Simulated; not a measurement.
Program: an electronic-structure code. Geometries: PBE0-D4/def2-TZVP. ΔE: electronic, gas phase. CCSD(T)/CBS adds triple-zeta CCSD(T) − MP2 to the extrapolated MP2 energy (def2 sets, frozen cores). This one scheme is used for every species. DFT in def2-TZVPP. One conformer a species, not always the lowest.

Consider the ligand exchange at the Si–C bond: `C=C([SiH3])S` + `C=N[SiH2]N` → `C=N[SiH2]N[SiH3]` + `C=CS`.

`C=C([SiH3])S`:

```xyz
10

C     0.767    0.514   -1.091
C     0.363    0.125    0.119
Si   -1.347   -0.609    0.352
S     1.323    0.239    1.580
H     0.114    0.410   -1.951
H     1.748    0.943   -1.272
H    -2.133    0.209    1.311
H    -1.246   -1.991    0.889
H    -2.015   -0.625   -0.973
H     2.426    0.785    1.035
```

`C=N[SiH2]N`:

Cartesian coordinates in Å:
```
C 0.144 -1.291 -1.521
N -0.537 -0.423 -0.917
Si 0.165 0.757 0.169
N -0.498 0.734 1.742
H -0.338 -2.010 -2.195
H 1.238 -1.395 -1.425
H 1.631 0.505 0.298
H -0.120 2.079 -0.438
H -1.446 1.038 1.898
H -0.241 0.006 2.389
```

`C=N[SiH2]N[SiH3]`:

Z-matrix (Å, degrees):
```
Si
N 1 1.745
N 1 1.716 2 111.7
H 1 1.492 2 110.4 3 120.0
H 1 1.483 2 106.0 3 -119.0
C 2 1.257 1 123.3 3 -122.0
Si 3 1.727 1 127.6 2 89.0
H 3 1.011 1 115.5 2 -80.7
H 6 1.103 2 124.1 1 0.0
H 6 1.097 2 120.6 1 180.0
H 7 1.488 3 111.4 1 127.7
H 7 1.489 3 112.4 1 -111.7
H 7 1.485 3 106.9 1 8.0
```

`C=CS`:

Z-matrix (Å, degrees):
```
C
C 1 1.327
H 1 1.082 2 120.2
H 1 1.084 2 122.3 3 -180.0
S 2 1.751 1 123.6 3 179.8
H 2 1.084 1 120.9 3 -0.0
H 5 1.340 2 96.7 1 179.1
```

```tsv
level	ΔE (kJ/mol)
PBE0-D4	-48.6
CCSD/def2-SVP	-54.3
```

Task: What does CCSD(T)/CBS give? (Estimate.)

Result: Computed: -52.2 kJ/mol. The listed levels differ from it by 3.6, -2.1 kJ/mol.

Largest T1 diagnostic among the species: 0.012.

In def2-TZVPP, CCSD(T) changes the Hartree–Fock value by +13.2 kJ/mol (the triples alone add +2.7 kJ/mol) and MP2 changes it by +14.5 kJ/mol. From PBE to PBE0 (25 % exact exchange), in def2-TZVPP and without D4, ΔE moves by −4.3 kJ/mol.

CCSD(T)/CBS has its own doubt, a few kJ/mol and more with outer-core shells, so smaller differences from it don't rank the levels.

Wall times of runs on species here (7 to 13 atoms): PBE0-D4/def2-TZVPP single point (4 runs), 0.75 to 4.4 s each; CCSD(T)/def2-SVP single point (4 runs), 0.5 to 6 s each; PBE0-D4/def2-TZVP relaxation (4 runs), 4.5 to 82 s each; CCSD(T)/def2-TZVPP single point (4 runs), 6 s to 2.7 min each; PBE0-D4/def2-TZVP vibrational analysis (4 runs), 20 s to 3.5 min each. They ran on 2 to 4 threads of various Arm Neoverse and Intel Xeon processors. The hosts were shared, and the program was a development build.
